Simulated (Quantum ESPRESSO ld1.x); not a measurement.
Results of a calculation; reference values are marked as such.
Species: Bk60+. Configuration: [Ar] 3d10 4s2 4p4 4d3 (not the ground configuration). Code: ld1.x of Quantum ESPRESSO 7.5. Model: scalar-relativistic Kohn-Sham, LDA (Slater exchange, Perdew-Zunger correlation), spin-polarised, spherical densities, point nucleus; open shells are filled with parallel spins first. Some entries of the table are withheld. Estimate them.

orbital  occ.  eigenvalue (Ry)  r(max) (bohr)
1s up       1       -9981.8647       0.007341
1s down     1       -9981.5996       0.007341
2s up       1       -2113.2968        0.04436
2s down     1       -2112.7799        0.04436
2p up       3       -1767.1650        0.03855
2p down     3       -1766.6374        0.03855
3s up       1        -724.1079         0.1253
3s down     1        -723.6398         0.1253
3p up       3        -628.3534         0.1292
3p down     3        -627.8390         0.1292
3d up       5        -555.1848         0.1054
3d down     5        -554.6219         0.1055
4s up       1        -344.1491         0.2659
4s down     1        -342.4736         0.2656
4p up       3        -308.8557         0.2814
4p down     1        -307.1882         0.2812
4d up       3        -279.7592            (1)
4d down     0        -278.1211            (2)

Answer. 
(1) 4d up r(max) (bohr): 0.2757
(2) 4d down r(max) (bohr): 0.2755

Cost: the run behind this needed 0.76 s on one thread of Intel Xeon at 2.6 GHz. The host was shared with other jobs.
